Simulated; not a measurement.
Starting geometry of a relaxation: AlCl2 (intended: SMILES [Cl][Al][Cl]), bond Al1-Cl3 stretched by 0.9 A.

```xyz
3

Al     0.6875     0.0239     0.3387
Cl     1.4134     0.3739    -1.5469
Cl    -2.1009    -0.3979     1.2083
```
Charge 0, spin multiplicity 2.

Task: Where does a relaxation with r2SCAN0/def2-TZVP, unrestricted take it?

Result: After 7 energy evaluations the energy has fallen by 44.7 kcal/mol and the intended bonds are there. Against the start: Newly counted as bonds: Al1–Cl3 (2.95 → 2.09 Å). The end point (C2v): minimum.

Final geometry:
```xyz
3

Al     0.4622    -0.0296     0.5428
Cl     1.1280     0.3241    -1.4121
Cl    -1.5901    -0.2946     0.8694
```

At the end point <S²> = 0.75. Bonds are judged by distance (1.2 times the sum of covalent radii, 1.32 for bridging hydrogen, 1.5 where pieces are held stiffly; atoms across a flat four-ring of two O, N, S or halogen bridges, and doubly bridged s-block atoms, are not joined).
